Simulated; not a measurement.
A set of 12 reactions (isomerisation), with CCSD(T)/CBS values in kJ/mol:

| reaction | ΔE |
| --- | --- |
| `C[SiH2]B(N)Cl` → `C[SiH2]NBCl` | -66.3 |
| `FCCOC(F)F` → `FCOCC(F)F` | 10.8 |
| `CC(F)(F)OCF` → `CC(F)OC(F)F` | 3.8 |
| `B[Si](C)(O)F` → `OC([SiH3])BF` | 181.1 |
| `[SiH3][CH2][InH][SiH3]` → `[SiH3][SiH2][CH2][InH2]` | 24.9 |
| `C=C/C(Cl)=N/[SiH3]` → `C=N/C([SiH3])=C\Cl` | 104.1 |
| `CN(C)[B]F`• → `[CH2]N(C)BF`• | -47.5 |
| `C=C(C)C(C)(C)C` → `CC(C)=CC(C)C` | -2.7 |
| `CNC(=N)[SiH3]` → `CN(C)[Si]N` | -123.2 |
| `C=C1OC1(C)Cl` → `C=C(C)C(=O)Cl` | -152.0 |
| `CNC(=N)[SiH3]` → `NC(N)=C[SiH3]` | -32.0 |
| `C=C(F)[CH2][InH2]` → `C=C[CH2][InH][F]` | -144.4 |

Gas-phase electronic energies from the program, PBE0-D4/def2-TZVP geometries. CBS: MP2 limit from def2 TZ/QZ plus the TZ coupled-cluster correction, frozen cores. Double bonds are as drawn, so ΔE can hold a change between cis and trans. DFT in def2-TZVPP. Open shells (•) are unrestricted, without spin–orbit coupling. Elements past krypton have def2 core potentials. For In outer-core shells are correlated without core-valence functions, which leaves a few kJ/mol of doubt a bond. One conformer a species, not always the lowest.

Q: Give the mean, mean absolute and largest difference (level minus CCSD(T)/CBS, kJ/mol) for: r2SCAN-D4, ωB97X-V, ωB97M-V, B2PLYP, r2SCAN, PBE0, MP2/def2-TZVPP, SCS-MP2/def2-TZVPP, CCSD(T)/def2-TZVPP, HF/def2-QZVPP, MP2/def2-QZVPP, SCS-MP2/def2-QZVPP, HF/CBS(def2), MP2/CBS(def2). (Estimate.)

A: The calculation gave: 
```
             level  mean  mean absolute  largest
         r2SCAN-D4   2.0            6.2     17.7
           ωB97X-V   2.0            6.2     17.7
           ωB97M-V  -0.2            5.2     19.1
            B2PLYP  -0.1            4.8    -10.2
            r2SCAN   2.0            6.2     18.1
              PBE0   1.2            8.5    -19.1
    MP2/def2-TZVPP   1.4            3.1      9.5
SCS-MP2/def2-TZVPP   1.2            3.4      8.4
CCSD(T)/def2-TZVPP   0.7            2.6     12.3
     HF/def2-QZVPP   0.9           10.0    -18.1
    MP2/def2-QZVPP   0.9            3.8      9.1
SCS-MP2/def2-QZVPP   0.7            3.2     -7.8
      HF/CBS(def2)   0.9            9.9    -18.1
     MP2/CBS(def2)   0.6            4.4     -9.8
```

The largest T1 diagnostic in the set is 0.015, for `[CH2]N(C)BF`• (customary mark 0.045).

CCSD(T)/CBS is a level of theory with its own doubt, and the functionals carry their triple-zeta basis error, so these figures describe this set and don't rank the functionals.

Wall times of runs on species here (11 to 21 atoms): PBE0-D4/def2-TZVPP single point (23 runs), 1.8 to 8.5 s each on 2 to 4 threads, plus one NVIDIA H100 GPU for 3 of the runs; B97M-V/def2-TZVPP single point (19 runs), 4.4 to 14 s each on 2 to 4 threads, plus one NVIDIA H100 GPU for 2 of the runs; MP2/def2-QZVPP single point (23 runs), 3.5 to 58 s each on 2 to 4 threads, plus one NVIDIA H100 GPU for 3 of the runs; CCSD(T)/def2-TZVPP single point (23 runs), 5.5 s to 22 min each on 2 to 4 threads, plus one NVIDIA H100 GPU for 3 of the runs. They ran on various AMD EPYC, Arm Neoverse and Intel Xeon processors (where recorded). Some hosts and some GPUs were shared, so the times are rough. The program was a development build.
